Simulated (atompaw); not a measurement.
**Pseudopotential generation for Er (Z = 68): PAW (atompaw), LDA (PW92), scalar-relativistic.**

erbium (Er), PAW, made with atompaw 4.2.0.5 (LDA (PW92), scalar-relativistic). Core [Kr] 4d10 5s2, reference 4f12 5p6 5d0 6s2 6p0. Waves: 6s (bound): rc 3.00 bohr; 6s channel at 1.5 Ry: rc 3.00 bohr; 5p (bound): rc 2.10 bohr; 6p (bound, empty): rc 2.55 bohr; 5d (bound, empty): rc 2.70 bohr; 5d channel at 0.6 Ry: rc 3.00 bohr; 4f (bound): rc 1.55 bohr; 4f channel at 1.1 Ry: rc 1.55 bohr. Local part: troulliermartins scheme with l = 4 at 0 Ry, radius 2.70 bohr. Core correction: smooth core density matched at 2.20 bohr. Augmentation charge: sinc compensation charge, radius 2.80 bohr; PAW radius 3.00 bohr; waves and projectors: modrrkj vanderbiltortho.

Problem. Is a potential produced?

Solution. No. atompaw 4.2.0.5 stopped with "atompaw: The overlap operator has at least one negative eigenvalue!": the overlap operator built from these waves and projectors is not positive definite.

Time and hardware: the atompaw run behind this lasted 2.5 min of wall time on one thread (processor not recorded).
